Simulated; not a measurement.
The bromine ion Br3+, configuration [Ar] 3d8 4s2 4p2 4f2 (not the ground configuration). Calculated with a radial shooting solver on a logarithmic mesh with Libxc functionals: Dirac Kohn-Sham, LDA (Slater exchange, Perdew-Wang correlation), spin-unpolarised, spherical densities, finite nucleus; open shells are shared between the two j in proportion to 2j + 1; Fermi nuclear charge, rms radius 4.1629 fm.

Normalised radial functions P(r) = r R(r) (large component), r in bohr:

r,4f7/2
0.004462,0.0000
0.005951,0.0000
0.007874,0.0000
0.0105,0.0000
0.0139,0.0000
0.01853,0.0000
0.02472,0.0000
0.03271,0.0000
0.04362,0.0000
0.05772,0.0001
0.07698,0.0003
0.1019,0.0007
0.1359,0.0017
0.1798,0.0040
0.2398,0.0091
0.3198,0.0194
0.4231,0.0378
0.5643,0.0707
0.7467,0.1235
0.9959,0.2066
1.318,0.3171
1.757,0.4450
2.325,0.5426
3.101,0.5604
4.137,0.4547
5.473,0.2655
7.3,0.0946
9.659,0.0188

4f7/2: eigenvalue -13.916 eV, 0 radial nodes, <r> = 3.31 bohr, 90 % of the charge inside 5.05 bohr.

Cost: the run behind this took 0.13 s on one thread (processor not recorded).
